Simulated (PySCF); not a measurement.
Calculation: PBE0-D3(BJ)/def2-TZVP run with PySCF.

```python
import json, numpy as np
from pyscf import gto, dft
from fastk import lowrank_exchange
atoms = """
C     -2.217327    -0.122666    -0.096539
Si    -0.692387     0.918454    -0.419307
Si     1.173297    -0.346802    -0.959828
Si     2.719231    -0.599587     0.498213
H     -2.040946    -0.814176     0.729329
H     -2.482529    -0.706202    -0.980489
H     -3.066111     0.516726     0.158802
H     -0.965824     1.884923    -1.519659
H     -0.306211     1.691551     0.792711
H      1.150731    -1.284944    -2.111123
H      3.930134    -1.429985     0.300573
H      2.797935     0.292702     1.677245
"""
def scf(charge, spin, dm0=None):
    mol = gto.M(atom=atoms, basis='def2-tzvp', ecp={}, charge=charge, spin=spin, verbose=4, max_memory=5040)
    mf = dft.KS(mol, xc='pbe0').density_fit(auxbasis="def2-universal-jkfit")
    mf.disp = 'd3bj'
    mf.grids.level = 3
    mf.conv_tol = 1e-8
    mf.max_cycle = 60
    mf.kernel(dm0)
    if not mf.converged:
        mf = mf.newton().run(mf.mo_coeff, mf.mo_occ).undo_soscf()
    return mf
mf = scf(0, 0)
lowrank_exchange(mf)  # same exchange matrices as the stock routine, built faster for response steps
e, occ = np.ravel(mf.mo_energy), np.ravel(mf.mo_occ)
ev = 27.211386245988
occupied, empty = np.sort(e[occ > 0]) * ev, np.sort(e[occ == 0]) * ev
print("highest occupied levels (eV):", np.round(occupied[-6:], 3))
print("lowest empty levels (eV):", np.round(empty[:6], 3))
res = dict(converged=bool(mf.converged), energy=mf.e_tot, dispersion=float(mf.get_dispersion()) if mf.do_disp() else 0.0, nlc=bool(mf.do_nlc()), nao=mf.mol.nao, cycles=mf.cycles,
           occupied=occupied[-8:].tolist(), empty=empty[:8].tolist(), dipole=mf.dip_moment().tolist(), s2=float(mf.spin_square()[0]),
           mulliken=mf.mulliken_pop(verbose=3)[1].tolist(), meta_lowdin=mf.mulliken_meta(verbose=3)[1].tolist())
mf.grids = dft.gen_grid.Grids(mf.mol).set(level=1).build()  # coarser grid for the response steps
for singlet, n in ((True, 6), (False, 3)):
    td = mf.TDA(); td.singlet = singlet; td.nstates = n; td.conv_tol = 1e-4; td.kernel(); td.analyze(verbose=3)
    res["singlets" if singlet else "triplets"] = dict(e=(td.e * ev).tolist(), converged=np.ravel(td.converged).tolist(), f=td.oscillator_strength().tolist() if singlet else None)
dm = mf.make_rdm1()
res["vertical"] = []
for charge, spin in [(1, 1)]:
    ion = scf(charge, spin, np.array([dm / 2, dm / 2]) if dm.ndim == 2 else dm.sum(0))
    res["vertical"].append(dict(charge=charge, spin=spin, energy=ion.e_tot, converged=bool(ion.converged), s2=float(ion.spin_square()[0]), homo=float(np.ravel(ion.mo_energy)[np.ravel(ion.mo_occ) > 0].max() * ev)))
json.dump(res, open("result.json", "w"))
```

Output (fastk is a local helper that only speeds up exchange builds; the second block of atomic charges is the meta-Löwdin one):

```
nuclear repulsion = 246.993434713141
number of shells = 82
number of NR pGTOs = 299
number of NR cGTOs = 190
basis = def2-tzvp
ecp = {}

******** <class 'pyscf.df.df_jk.DFRKS'> ********
method = DFRKS
initial guess = minao
damping factor = 0
level_shift factor = 0
DIIS = <class 'pyscf.scf.diis.CDIIS'>
diis_start_cycle = 1
diis_space = 8
diis_damp = 0
SCF conv_tol = 1e-08
SCF conv_tol_grad = None
SCF max_cycles = 60
direct_scf = False
XC library pyscf.dft.libxc version 7.1.2
    S. Lehtola, C. Steigemann, M. J. T. Oliveira, and M. A. L. Marques,  SoftwareX 7, 1–5 (2018)
XC functionals = pbe0
    C. Adamo and V. Barone,  J. Chem. Phys. 110, 6158 (1999)
    M. Ernzerhof and G. E. Scuseria,  J. Chem. Phys. 110, 5029 (1999)
radial grids:
    Treutler-Ahlrichs [JCP 102, 346 (1995); DOI:10.1063/1.469408] (M4) radial grids

becke partition: Becke, JCP 88, 2547 (1988); DOI:10.1063/1.454033
grids dens level: 3
symmetrized grids: False
small_rho_cutoff = 0
Initial guess from minao.
tot grids = 150128
******** <class 'pyscf.df.df.DF'> ********
auxbasis = def2-universal-jkfit
Calc dispersion correction with DFTD3.
Parameters: xc=pbe0, version=d3bj, atm=False
init E= -910.892262130375
  HOMO = -0.217773326972864  LUMO = -0.103173166950526  gap/eV = 3.11843
cycle= 1 E= -910.95245501569  delta_E= -0.0602  |g|= 0.326  |ddm|= 2.49
  HOMO = -0.209298776273688  LUMO = -0.0653995894547243  gap/eV = 3.91570
cycle= 2 E= -910.946122495272  delta_E= 0.00633  |g|= 0.346  |ddm|= 0.442
  HOMO = -0.215179725639597  LUMO = -0.0681611395491046  gap/eV = 4.00058
cycle= 3 E= -910.977344489448  delta_E= -0.0312  |g|= 0.0436  |ddm|= 0.253
  HOMO = -0.21798140599963  LUMO = -0.0695605329276958  gap/eV = 4.03874
cycle= 4 E= -910.977749512158  delta_E= -0.000405  |g|= 0.0222  |ddm|= 0.0571
  HOMO = -0.217417341417949  LUMO = -0.0692654996905766  gap/eV = 4.03142
cycle= 5 E= -910.977936575667  delta_E= -0.000187  |g|= 0.00794  |ddm|= 0.0317
  HOMO = -0.217120596480257  LUMO = -0.0691006892368193  gap/eV = 4.02783
cycle= 6 E= -910.977962156729  delta_E= -2.56e-05  |g|= 0.00177  |ddm|= 0.00973
  HOMO = -0.217296858954398  LUMO = -0.0691799386599641  gap/eV = 4.03047
cycle= 7 E= -910.97796327999  delta_E= -1.12e-06  |g|= 0.000154  |ddm|= 0.00187
  HOMO = -0.217264260228578  LUMO = -0.0691483212375985  gap/eV = 4.03044
cycle= 8 E= -910.977963287071  delta_E= -7.08e-09  |g|= 5.5e-05  |ddm|= 0.000238
  HOMO = -0.217278276310132  LUMO = -0.0691594744933894  gap/eV = 4.03052
Extra cycle  E= -910.977963287196  delta_E= -1.26e-10  |g|= 5.27e-05  |ddm|= 0.000119
converged SCF energy = -910.977963287196
highest occupied levels (eV): [-10.305  -9.682  -9.438  -9.17   -8.205  -5.912]
lowest empty levels (eV): [-1.882 -0.172  0.296  0.381  1.013  1.363]
Calc dispersion correction with DFTD3.
Parameters: xc=pbe0, version=d3bj, atm=False
Dipole moment(X, Y, Z, Debye): -0.99050, -0.29075,  0.19794
 ** Mulliken atomic charges  **
charge of    0C =     -0.48438
charge of    1Si =      0.12084
charge of    2Si =     -0.06621
charge of    3Si =     -0.03678
charge of    4H =      0.14991
charge of    5H =      0.14496
charge of    6H =      0.14479
charge of    7H =     -0.01344
charge of    8H =     -0.00920
charge of    9H =      0.01536
charge of   10H =      0.01516
charge of   11H =      0.01899
 ** Mulliken atomic charges  **
charge of    0C =     -0.59085
charge of    1Si =      0.42244
charge of    2Si =     -0.05223
charge of    3Si =      0.10429
charge of    4H =      0.13752
charge of    5H =      0.13500
charge of    6H =      0.13614
charge of    7H =     -0.08651
charge of    8H =     -0.08068
charge of    9H =     -0.03645
charge of   10H =     -0.04388
charge of   11H =     -0.04479
tot grids = 44192

******** <class 'pyscf.tdscf.rks.TDA'> for <class 'pyscf.df.df_jk.DFRKS'> ********
nstates = 6 singlet
deg_eia_thresh = 1.000e-03
wfnsym = None
conv_tol = 0.0001
eigh lindep = 1e-12
eigh level_shift = 0
eigh max_cycle = 100

Excitation energies (eV)
[4.17789264 4.31238162 4.94709852 5.02842813 5.26062146 5.87519198]

** Singlet excitation energies and oscillator strengths **
Excited State   1:      4.17789 eV    296.76 nm  f=0.4289
Excited State   2:      4.31238 eV    287.51 nm  f=0.0032
Excited State   3:      4.94710 eV    250.62 nm  f=0.0007
Excited State   4:      5.02843 eV    246.57 nm  f=0.0043
Excited State   5:      5.26062 eV    235.68 nm  f=0.0004
Excited State   6:      5.87519 eV    211.03 nm  f=0.0276

******** <class 'pyscf.tdscf.rks.TDA'> for <class 'pyscf.df.df_jk.DFRKS'> ********
nstates = 3 triplet
deg_eia_thresh = 1.000e-03
wfnsym = None
conv_tol = 0.0001
eigh lindep = 1e-12
eigh level_shift = 0
eigh max_cycle = 100

Excitation energies (eV)
[1.72879695 3.81835509 4.27947398]

** Triplet excitation energies and oscillator strengths **
Excited State   1:      1.72880 eV    717.17 nm  f=0.0000
Excited State   2:      3.81836 eV    324.71 nm  f=0.0000
Excited State   3:      4.27947 eV    289.72 nm  f=0.0000

nuclear repulsion = 246.993434713141
number of shells = 82
number of NR pGTOs = 299
number of NR cGTOs = 190
basis = def2-tzvp
ecp = {}

******** <class 'pyscf.df.df_jk.DFUKS'> ********
method = DFUKS
initial guess = minao
damping factor = 0
level_shift factor = 0
DIIS = <class 'pyscf.scf.diis.CDIIS'>
diis_start_cycle = 1
diis_space = 8
diis_damp = 0
SCF conv_tol = 1e-08
SCF conv_tol_grad = None
SCF max_cycles = 60
direct_scf = False
number electrons alpha = 28  beta = 27
XC library pyscf.dft.libxc version 7.1.2
    S. Lehtola, C. Steigemann, M. J. T. Oliveira, and M. A. L. Marques,  SoftwareX 7, 1–5 (2018)
XC functionals = pbe0
    C. Adamo and V. Barone,  J. Chem. Phys. 110, 6158 (1999)
    M. Ernzerhof and G. E. Scuseria,  J. Chem. Phys. 110, 5029 (1999)
radial grids:
    Treutler-Ahlrichs [JCP 102, 346 (1995); DOI:10.1063/1.469408] (M4) radial grids

becke partition: Becke, JCP 88, 2547 (1988); DOI:10.1063/1.454033
grids dens level: 3
symmetrized grids: False
small_rho_cutoff = 0
tot grids = 150128
******** <class 'pyscf.df.df.DF'> ********
auxbasis = def2-universal-jkfit
Calc dispersion correction with DFTD3.
Parameters: xc=pbe0, version=d3bj, atm=False
init E= -910.977963287196
  alpha nocc = 28  HOMO = -0.217266096436116  LUMO = -0.0691504392751909
  beta  nocc = 27  HOMO = -0.301504947963871  LUMO = -0.217266096436116

WARN: HOMO -0.217266096436116 >= LUMO -0.217266096436116

cycle= 1 E= -910.665794871832  delta_E= 0.312  |g|= 0.167  |ddm|= 0.422
  alpha nocc = 28  HOMO = -0.486552305123105  LUMO = -0.290263557222499
  beta  nocc = 27  HOMO = -0.494457990473883  LUMO = -0.407422185271756
  HOMO = -0.486552305123  LUMO = -0.407422185272  gap/eV = 2.15324
cycle= 2 E= -910.675470721394  delta_E= -0.00968  |g|= 0.166  |ddm|= 0.473
  alpha nocc = 28  HOMO = -0.455274265519275  LUMO = -0.248936937938236
  beta  nocc = 27  HOMO = -0.491913520905922  LUMO = -0.351869301271446
  HOMO = -0.455274265519  LUMO = -0.351869301271  gap/eV = 2.81379
cycle= 3 E= -910.696983272713  delta_E= -0.0215  |g|= 0.0246  |ddm|= 0.19
  alpha nocc = 28  HOMO = -0.450915829857756  LUMO = -0.242276839620107
  beta  nocc = 27  HOMO = -0.487245938505822  LUMO = -0.344302110901005
  HOMO = -0.450915829858  LUMO = -0.344302110901  gap/eV = 2.90111
cycle= 4 E= -910.697263598965  delta_E= -0.00028  |g|= 0.0127  |ddm|= 0.0269
  alpha nocc = 28  HOMO = -0.450949436784487  LUMO = -0.240791728861922
  beta  nocc = 27  HOMO = -0.487021979476713  LUMO = -0.342332759054948
  HOMO = -0.450949436784  LUMO = -0.342332759055  gap/eV = 2.95561
cycle= 5 E= -910.697358065773  delta_E= -9.45e-05  |g|= 0.00341  |ddm|= 0.0111
  alpha nocc = 28  HOMO = -0.451474160868408  LUMO = -0.240855101033233
  beta  nocc = 27  HOMO = -0.487325602604356  LUMO = -0.342146217817323
  HOMO = -0.451474160868  LUMO = -0.342146217817  gap/eV = 2.97496
cycle= 6 E= -910.697366962331  delta_E= -8.9e-06  |g|= 0.0011  |ddm|= 0.00398
  alpha nocc = 28  HOMO = -0.451634012786439  LUMO = -0.240845571919873
  beta  nocc = 27  HOMO = -0.487414851526531  LUMO = -0.342121382826058
  HOMO = -0.451634012786  LUMO = -0.342121382826  gap/eV = 2.97999
cycle= 7 E= -910.697367957674  delta_E= -9.95e-07  |g|= 0.00026  |ddm|= 0.00138
  alpha nocc = 28  HOMO = -0.451675283992284  LUMO = -0.240833072675198
  beta  nocc = 27  HOMO = -0.487436658219153  LUMO = -0.342107627351481
  HOMO = -0.451675283992  LUMO = -0.342107627351  gap/eV = 2.98149
cycle= 8 E= -910.69736805444  delta_E= -9.68e-08  |g|= 8.85e-05  |ddm|= 0.00053
  alpha nocc = 28  HOMO = -0.451675748693681  LUMO = -0.240830932736543
  beta  nocc = 27  HOMO = -0.487452731016638  LUMO = -0.342105874990782
  HOMO = -0.451675748694  LUMO = -0.342105874991  gap/eV = 2.98155
cycle= 9 E= -910.697368064185  delta_E= -9.75e-09  |g|= 5.13e-05  |ddm|= 0.000183
  alpha nocc = 28  HOMO = -0.451673893143418  LUMO = -0.240828301255277
  beta  nocc = 27  HOMO = -0.487438124670472  LUMO = -0.342105584853606
  HOMO = -0.451673893143  LUMO = -0.342105584854  gap/eV = 2.98151
Extra cycle  E= -910.697368064973  delta_E= -7.87e-10  |g|= 5.39e-05  |ddm|= 0.000114
converged SCF energy = -910.697368064973  <S^2> = 0.75540934  2S+1 = 2.005402
```

Cost: around 2.4 core-minutes (rough).
